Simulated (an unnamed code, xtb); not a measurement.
## CFSi2: which of two structures lies lower

Structure a is a doublet given by its coordinates and structure b is `F[Si]=C=[Si]`, a doublet. Both are isolated molecules in the gas phase, relaxed with B3LYP/6-31G*.

a (Å):

```xyz
4

C     0.9746   -0.0390    0.6408
F     1.2481   -1.0897    1.4160
Si    0.4422   -0.0668   -1.1551
Si    0.8436    1.6932    0.4400
```

Close contacts (Å): C1–F2 1.33, C1–Si3 1.87, C1–Si4 1.75, Si3–Si4 2.41.

b (Å):

```xyz
4

C     0.1955    0.6737    0.3996
F    -0.7422   -0.2759   -2.1828
Si    0.1214   -0.5212   -0.8366
Si    0.5797    1.4790    1.8390
```

Q: Estimate which is lower in electronic energy at CCSD(T)/def2-SVP + ΔMP2/def2-TZVPP, and by roughly how much.

A: The CCSD(T)/def2-SVP + ΔMP2/def2-TZVPP calculation puts structure b lower, by 110.5 kJ/mol.

How the difference moves with the method:

```
                             level      geometry  E(b) − E(a) (kJ/mol)  departure from the last row (kJ/mol)  job, with rough time for the two
                          GFN2-xTB      GFN2-xTB                  −113.1                                  −2.6                      optimisation
                         HF/STO-3G      GFN2-xTB                   +57.1                                +167.6               single point, 8.7 s
                r2SCAN-D4/def2-SVP      GFN2-xTB                   −82.3                                 +28.2                single point, 14 s
                      B3LYP/6-31G*  B3LYP/6-31G*                   −98.5                                 +12.0             optimisation, 3.6 min
                       HF/def2-SVP  B3LYP/6-31G*                  −101.8                                  +8.7           part of the CCSD(T) run
                      MP2/def2-SVP  B3LYP/6-31G*                   −99.4                                 +11.1           part of the CCSD(T) run
                  CCSD(T)/def2-SVP  B3LYP/6-31G*                   −83.5                                 +27.0                      single point
CCSD(T)/def2-SVP + ΔMP2/def2-TZVPP  B3LYP/6-31G*                  −110.5                                                   single point, 4.3 min
```

HF/STO-3G puts the two in the other order. The largest departure from CCSD(T)/def2-SVP + ΔMP2/def2-TZVPP is that of HF/STO-3G, 167.6 kJ/mol. The last row adds to CCSD(T) the change of the MP2 difference between the two basis sets, here −27.0 kJ/mol, a large step that makes the value less sure.

With harmonic frequencies from B3LYP/6-31G* (ideal gas, rigid rotor, one conformer each, 298.15 K, 1 atm): on the last row, ΔE + ΔZPE = −112.5, ΔH = −110.7, ΔG = −115.8 kJ/mol.

Open shells are spin-unrestricted, with notable spin contamination under HF/STO-3G. The correlated steps freeze 12 core orbitals. Run with the unnamed code, xtb 6.7.1; the last row on 1 thread of AMD EPYC (Zen 3) on a shared host.
